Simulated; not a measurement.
Steps of a relaxation of C$_{3}$H$_{6}$B$_{2}$ with RKS PBE0-D4/def2-TZVP.

```sh
$ dft run in.yaml --threads 2 --pin off --events-out ev --progress --plain --max-ram 4352MiB
```

```yaml
crystal:
  periodic: [false, false, false]
  atoms:
    - {symbol: B, position_ang: [-2.091828, -0.239221, 0.257885]}
    - {symbol: C, position_ang: [-0.601326, -0.104531, 0.227642]}
    - {symbol: C, position_ang: [0.613689, 0.247850, 0.788105]}
    - {symbol: C, position_ang: [1.696850, -0.240189, -0.140040]}
    - {symbol: B, position_ang: [0.383013, 0.117452, -0.950860]}
    - {symbol: H, position_ang: [-2.602700, -1.231776, 0.746499]}
    - {symbol: H, position_ang: [-2.800026, 0.579014, -0.300401]}
    - {symbol: H, position_ang: [0.750439, 0.986798, 1.603638]}
    - {symbol: H, position_ang: [1.917757, -1.315445, -0.013483]}
    - {symbol: H, position_ang: [2.615635, 0.365053, -0.251716]}
    - {symbol: H, position_ang: [0.183797, 0.778096, -1.946769]}
basis:
  gaussian: {orbitals: def2-TZVP}
hamiltonian: {xc: pbe0, dispersion: d4}
relax: {f_tol: 0.005, max_steps: 150}
```

Positions (Å) and forces (eV/Å) along the path, 9 of 9 steps:

```xyz
11
step=1 energy=-4554.9953 eV
B    -2.092   -0.239    0.258   -0.247    0.002    0.011
C    -0.601   -0.105    0.228    0.935    0.182   -0.032
C     0.614    0.248    0.788   -0.543    0.153    0.008
C     1.697   -0.240   -0.140    0.036   -0.124   -0.001
B     0.383    0.117   -0.951   -0.106    0.127    0.010
H    -2.603   -1.232    0.746    0.228    0.394   -0.189
H    -2.800    0.579   -0.300    0.310   -0.323    0.215
H     0.750    0.987    1.604   -0.069   -0.442   -0.427
H     1.918   -1.315   -0.013   -0.135    0.592   -0.058
H     2.616    0.365   -0.252   -0.489   -0.286    0.083
H     0.184    0.778   -1.947    0.081   -0.276    0.380
11
step=2 energy=-4555.0440 eV
B    -2.078   -0.231    0.260   -0.097   -0.022   -0.010
C    -0.593   -0.108    0.223    0.361    0.041   -0.055
C     0.606    0.241    0.786   -0.248    0.082   -0.022
C     1.685   -0.235   -0.142    0.017   -0.038    0.005
B     0.379    0.112   -0.953   -0.038    0.035    0.071
H    -2.582   -1.209    0.745    0.053    0.119   -0.043
H    -2.771    0.576   -0.299    0.087   -0.082    0.075
H     0.738    0.961    1.601   -0.001   -0.137   -0.114
H     1.911   -1.295   -0.016   -0.035    0.165   -0.017
H     2.589    0.372   -0.243   -0.123   -0.085    0.005
H     0.180    0.759   -1.940    0.023   -0.076    0.105
11
step=3 energy=-4555.0487 eV
B    -2.073   -0.235    0.253   -0.010    0.050    0.106
C    -0.588   -0.112    0.216    0.008   -0.043   -0.087
C     0.600    0.242    0.782   -0.040    0.012   -0.001
C     1.682   -0.231   -0.142    0.003    0.026   -0.018
B     0.381    0.112   -0.955    0.012   -0.023    0.048
H    -2.577   -1.199    0.751   -0.004   -0.019   -0.026
H    -2.760    0.579   -0.289   -0.001   -0.005   -0.028
H     0.729    0.949    1.601    0.017    0.002    0.013
H     1.908   -1.286   -0.015    0.001   -0.013    0.004
H     2.581    0.374   -0.243    0.014    0.006    0.000
H     0.183    0.752   -1.939    0.001    0.007   -0.011
11
step=4 energy=-4555.0491 eV
B    -2.074   -0.233    0.254   -0.042    0.019    0.114
C    -0.588   -0.127    0.206    0.109    0.021   -0.050
C     0.596    0.234    0.778   -0.055    0.028    0.024
C     1.686   -0.225   -0.144   -0.011   -0.043    0.010
B     0.384    0.106   -0.959   -0.009   -0.015   -0.019
H    -2.587   -1.190    0.756   -0.011   -0.022   -0.028
H    -2.756    0.591   -0.279    0.000   -0.003   -0.028
H     0.722    0.935    1.604   -0.015    0.007   -0.010
H     1.919   -1.278   -0.008    0.016   -0.005   -0.032
H     2.580    0.387   -0.243    0.008    0.010    0.010
H     0.183    0.744   -1.944    0.010    0.003    0.008
11
step=5 energy=-4555.0494 eV
B    -2.074   -0.227    0.268   -0.015   -0.062   -0.077
C    -0.587   -0.128    0.206    0.005    0.013   -0.006
C     0.595    0.236    0.777    0.039   -0.001    0.034
C     1.685   -0.226   -0.143   -0.011   -0.016    0.014
B     0.384    0.104   -0.959   -0.017   -0.001   -0.020
H    -2.589   -1.194    0.748   -0.008    0.004    0.038
H    -2.753    0.590   -0.280   -0.018    0.037    0.023
H     0.720    0.938    1.601   -0.006    0.021    0.009
H     1.920   -1.278   -0.012    0.011   -0.022   -0.003
H     2.579    0.387   -0.241    0.019    0.017   -0.002
H     0.185    0.742   -1.944    0.000    0.010   -0.012
11
step=6 energy=-4555.0494 eV rejected
B    -2.078   -0.228    0.267    0.038   -0.129    0.036
C    -0.590   -0.130    0.178   -0.032    0.003   -0.022
C     0.585    0.232    0.767    0.063    0.025    0.036
C     1.686   -0.228   -0.142   -0.006    0.024    0.013
B     0.395    0.108   -0.975   -0.011   -0.031    0.067
H    -2.574   -1.192    0.781    0.000    0.081   -0.040
H    -2.766    0.590   -0.260   -0.064    0.043   -0.016
H     0.698    0.933    1.595    0.000   -0.020   -0.020
H     1.917   -1.282   -0.011    0.005   -0.005   -0.012
H     2.583    0.384   -0.222    0.009    0.002   -0.012
H     0.210    0.755   -1.956   -0.002    0.008   -0.029
11
step=7 energy=-4555.0503 eV
B    -2.076   -0.230    0.264    0.011    0.001   -0.011
C    -0.587   -0.131    0.195   -0.012   -0.002    0.002
C     0.592    0.234    0.775   -0.004    0.009   -0.011
C     1.687   -0.226   -0.141    0.009   -0.003    0.003
B     0.388    0.102   -0.964   -0.006    0.008    0.002
H    -2.587   -1.194    0.755   -0.006   -0.001    0.008
H    -2.759    0.596   -0.264   -0.004    0.000    0.004
H     0.710    0.939    1.598   -0.001   -0.006    0.002
H     1.922   -1.279   -0.012    0.007   -0.001   -0.001
H     2.581    0.388   -0.235    0.003   -0.001    0.001
H     0.195    0.744   -1.950    0.003   -0.003    0.000
11
step=8 energy=-4555.0503 eV rejected
B    -2.077   -0.230    0.265    0.003    0.001    0.001
C    -0.589   -0.133    0.190   -0.009   -0.010    0.006
C     0.590    0.231    0.772    0.013    0.004    0.015
C     1.688   -0.226   -0.141    0.013   -0.006   -0.011
B     0.389    0.102   -0.967    0.031   -0.018    0.010
H    -2.589   -1.190    0.763   -0.001    0.002   -0.001
H    -2.762    0.598   -0.261    0.000   -0.002    0.002
H     0.705    0.933    1.598   -0.004    0.002    0.000
H     1.928   -1.278   -0.014   -0.015    0.020   -0.001
H     2.581    0.392   -0.233   -0.022   -0.011    0.006
H     0.201    0.742   -1.952   -0.011    0.018   -0.027
11
step=9 energy=-4555.0504 eV
B    -2.076   -0.231    0.265    0.001    0.002   -0.002
C    -0.588   -0.132    0.192    0.001    0.001    0.000
C     0.591    0.233    0.773   -0.003   -0.003    0.000
C     1.687   -0.226   -0.141    0.004    0.001    0.000
B     0.389    0.103   -0.966    0.001   -0.001    0.001
H    -2.588   -1.192    0.759   -0.001    0.000    0.002
H    -2.761    0.597   -0.262   -0.001    0.000    0.001
H     0.708    0.937    1.598   -0.001   -0.001   -0.001
H     1.924   -1.279   -0.013    0.000    0.002   -0.001
H     2.581    0.390   -0.233   -0.002   -0.001    0.000
H     0.198    0.743   -1.952    0.001    0.000   -0.002
```

It took 45 s on 2 threads of an Arm Neoverse V1 on a shared host, with 0.43 GiB of host memory at the peak.
